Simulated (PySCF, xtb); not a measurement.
C₄H₅, SMILES C=[C]C=C (connectivity only; charge and spin as stated), charge +1, multiplicity 1. Other conformers were not sampled.

Harmonic wavenumbers (cm⁻¹) from GFN2-xTB run with xtb at its own minimum, in rising order: 201, 214, 263, 508, 526, 742, 826, 913, 923, 977, 1065, 1152, 1236, 1341, 1542, 2024, 2954, 2990, 3022, 3069, 3107.

What does PBE-D3(BJ)/def2-SVP (PySCF) give at its own minimum? (Estimate from the structure and the level; the computed values follow.)

204, 221, 350, 528, 545, 805, 831, 897, 950, 1067, 1071, 1219, 1248, 1374, 1542, 1947, 3015, 3076, 3091, 3093, 3194. Paired by order, the mean absolute difference is 41 cm⁻¹ and the zero-point energies are 42.3 and 43.3 kcal/mol.
